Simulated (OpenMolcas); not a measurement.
Nb4+ with 6 ligands (cyanide (C-bound)) in octahedral coordination (Oh). A charge of +0.333 e stands 2.4 Å behind each ligand. Ligand basis ANO-RCC-VDZP.

- Program: OpenMolcas 26.06
- Method: CASSCF
- Basis: ANO-RCC-VTZP [7s6p4d2f1g]
- Scalar Hamiltonian: DKH2, point nucleus
- Active space: 1 electron in 5 orbitals (4d)
- State averaging: 2S+1 = 2 even, 5 roots
- Spin-orbit coupling: RASSI with atomic mean-field integrals over the reference wave functions

All ligands move together. At R = 1.97 Å the first state of the same spin is 67337 cm-1, and at R = 2.2 Å it is 43780 cm-1.

Task: A third run gives 57935 cm-1. What distance was it run at?

Result: With a power law R^-n the two known points give n = -ln(43780 / 67337) / ln(2.2 / 1.97) = 3.90. Then R = 1.97 × (67337 / 57935)^(1/3.90) = 2.047 Å. The run was at 2.06 Å, so the estimate is off by -0.013 Å.

An orbital triplet at a regular site is open to Jahn-Teller coupling, which can distort the site and quench the lowest spin-orbit gaps and is left out. With metal d orbitals alone the field can be off either way by tens of per cent. Ligand-to-metal charge-transfer states are missing. No π* orbital is active, which lowers the field, and the bond length is a model value, so 10Dq can be off either way by tens of per cent, and charge-transfer states below the high d-d states are missing. The least metal-like active orbital is 66 % on the metal (Löwdin) and no ligand orbital is active, so the numbers are rough (holds for R = 1.97). The least metal-like active orbital is 72 % on the metal (Löwdin) and no ligand orbital is active, so the numbers are rough (holds for R = 2.06). The least metal-like active orbital is 74 % on the metal (Löwdin) and no ligand orbital is active, so the numbers are rough (holds for R = 2.2). No measured value stands beside these numbers; the geometry is a model, was not optimised and need not be the one that this ion takes.

Time and hardware: 3 timed runs behind this (inputs of 13 atoms) took 38 to 49 s of wall time each, on one thread of various AMD EPYC and Arm Neoverse processors. Launch command: `OMP_NUM_THREADS=1 MOLCAS_MEM=2457 MOLCAS_PROJECT=a pymolcas a.inp > a.log`. The hosts were shared, so the times are rough.
